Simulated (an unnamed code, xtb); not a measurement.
One start relaxed at several levels (xtb for GFN2-xTB, else the unnamed code in def2-TZVP; the unnamed code runs unrestricted): Cl4HSi2 (intended: SMILES Cl[Si](Cl)[SiH](Cl)Cl), positions of Si4 and Cl5 exchanged.

```xyz
7

Cl     1.4118     0.9412    -2.2544
Si     0.2386     1.2286    -0.6139
Cl    -1.5241     1.9734    -1.3101
Si     1.7479    -1.0830     1.4948
Cl    -0.0294    -0.7232     0.5974
Cl    -1.4016    -0.3144     2.0298
H     -0.4432    -2.0227     0.0565
```
Charge 0, spin multiplicity 2.

Bonds are judged by distance (1.2 times the sum of covalent radii, 1.32 for bridging hydrogen, 1.5 where pieces are held stiffly; atoms across a flat four-ring of two O, N, S or halogen bridges, and doubly bridged s-block atoms, are not joined).

The multiplicity alone is fixed; the levels may sit in different spatial states.

```tsv
level	first stationary point	lowering from it (kcal/mol)	final structure	point group	Cl–Si bonds (Å)	Si–Si bonds (Å)	Cl–H bonds (Å)	lowest mode (cm⁻¹)	rough cost (core-s, shared machine)
GFN2-xTB	very flat minimum (lowest mode 16 cm⁻¹; its symmetry is not resolved)	0.0	complex of Cl3Si2 + ClH (closest contact Cl···H 2.2 Å)	C1	2.035 to 2.131	2.233	1.293	16	-
PBE	minimum	0.0	lost Si–H; formed Cl–H (bonds: 1 Cl–H, 4 Cl–Si, 1 Si–Si)	C1	2.092 to 2.486	2.579	1.407	42	1000
PBE0	very flat minimum (lowest mode 18 cm⁻¹; its symmetry is not resolved)	0.0	complex of Cl3Si2 + ClH (closest contact Cl···H 2.5 Å)	C1	2.033 to 2.125	2.321	1.286	18	3000
```

GFN2-xTB: Another start of this set ends 40.7 kcal/mol lower at this level (the intended structure, SMILES Cl[Si](Cl)[SiH](Cl)Cl; Cs).
GFN2-xTB, PBE0: Which piece holds the spin is not read from the run.
GFN2-xTB, PBE0: Distances between the pieces and their soft modes are only loosely converged.
GFN2-xTB: This xTB method has no spin polarisation; the multiplicity only sets the occupations.
PBE: Another start of this set ends 49.3 kcal/mol lower at this level (the intended structure, SMILES Cl[Si](Cl)[SiH](Cl)Cl; Cs).
PBE, PBE0: At the end point <S²> = 0.76.
PBE0: Another start of this set ends 53.4 kcal/mol lower at this level (the intended structure, SMILES Cl[Si](Cl)[SiH](Cl)Cl; Cs).
